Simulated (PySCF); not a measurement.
CH5FO2Si2, SMILES O1[SiH2][Si@@H](F)OC1. Heavy atoms are numbered as in [F:1][Si@H:2]1[O:3][CH2:4][O:5][SiH2:6]1. Hydrogens are named by the atom that carries them.

Geometry: PBE0-D3(BJ)/def2-SVP. The structure was generated by enumeration; whether it is a known compound was not checked. The values are those of a single conformer.

These are PBE/def2-TZVP in PySCF values and carry that method's errors.

ESP charges are fitted to the potential on shells at 1.4 to 2.0 van der Waals radii. Atomic charges (e), one atom of each kind:

| atom | IAO | meta-Löwdin | ESP fit |
|---|---|---|---|
| F1 | -0.52 | ___ | -0.24 |
| Si2 (SiH) | 1.06 | 0.94 | 0.45 |
| O3 | -0.61 | -0.57 | -0.27 |
| C4 (CH2) | 0.13 | 0.18 | -0.03 |
| O5 | -0.61 | -0.58 | -0.25 |
| Si6 (SiH2) | 0.61 | ___ | 0.21 |
| H on Si2 | -0.12 | -0.09 | -0.06 |
| H on C4 | 0.14 | ___ | 0.13 |
| H on Si6 | -0.11 | ___ | -0.03 |

Q: Some entries are withheld; supply them. (An estimate is asked for; the answer gives what the named calculation found.)

A: 
- F1, meta-Löwdin: -0.48
- Si6 (SiH2), meta-Löwdin: 0.52
- H on C4, meta-Löwdin: 0.11
- H on Si6, meta-Löwdin: -0.08

Computed Mayer and Wiberg (Löwdin basis) orders of the bonds:
```json
[
 {"bond": "F1–Si2", "Mayer": "1.14", "Wiberg": "1.73"},
 {"bond": "Si2–O3", "Mayer": "1.19", "Wiberg": "1.53"},
 {"bond": "O3–C4", "Mayer": "1.02", "Wiberg": "1.53"},
 {"bond": "C4–O5", "Mayer": "1.04", "Wiberg": "1.55"},
 {"bond": "Si2–Si6", "Mayer": "0.93", "Wiberg": "1.03"},
 {"bond": "O5–Si6", "Mayer": "1.15", "Wiberg": "1.50"}
]
```
